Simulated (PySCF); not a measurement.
# Simulated characterisation data

PySCF calculation with shielding tensors at PBE0/pcSseg-1 (GIAO), geometry from GFN2-xTB and B3LYP/pcJ-1 coupling constants; non-relativistic Hamiltonian, one computed conformer, equivalent nuclei averaged, isolated molecule.

Shifts are taken against calculated references (same method and geometry level): TMS for ¹H (31.72 ppm), ¹³C (186.93 ppm). Multiplet labels drop J under 1 Hz and among equivalent protons, and merge close values. Unscaled 3J(H,H) run several per cent high. Where no couplings were computed, multiplicities follow the n + 1 count of equivalent neighbours, and m marks all less simple cases (inequivalent or close neighbours, rings, F or P nearby). Shifts are as computed. Against solution values, carbons near 30 ppm lie about +3 ppm off and those near 130 ppm about +5 ppm. Of 1211 compounds with measured shifts, 218 miss one by over three times the rms of a fit or turn the order of signals round; such compounds aren't used in these exercises.

**1.** `CC(=O)N(C)[SiH2]O[SiH3]`, C3H11NO2Si2. ¹H NMR (500 MHz, computed): δ 5.18 (s, 3H), 5.08 (s, 2H), 2.93 (s, 3H), 2.06 (s, 3H). ¹³C{¹H} NMR (computed): δ 181.2, 31.9, 20.9.

**2.** SMILES N(C=C)=C, C3H5N. ¹H NMR (500 MHz, computed): δ 7.62 (dd, J = 18.0, 2.5 Hz, 1H), 7.58 (ddt, J = 16.0, 9.2, 2.5 Hz, 1H), 7.04 (dd, J = 18.0, 2.4 Hz, 1H), 4.50 (d, J = 16.0 Hz, 1H), 4.30 (d, J = 9.2 Hz, 1H). ¹³C{¹H} NMR (computed): δ 155.9 (CH), 150.6 (CH2), 99.3 (CH2).

Wall time of the runs: B3LYP/pcJ-1 indirect spin-spin coupling (9 atoms), 17 s; PBE0/pcSseg-1 NMR shielding (2 runs, 9 to 19 atoms), 4.9 to 37 s each. They ran on one thread of Arm Neoverse V1 (where recorded). Each time covers all that its run computed. Some hosts were shared with other jobs.
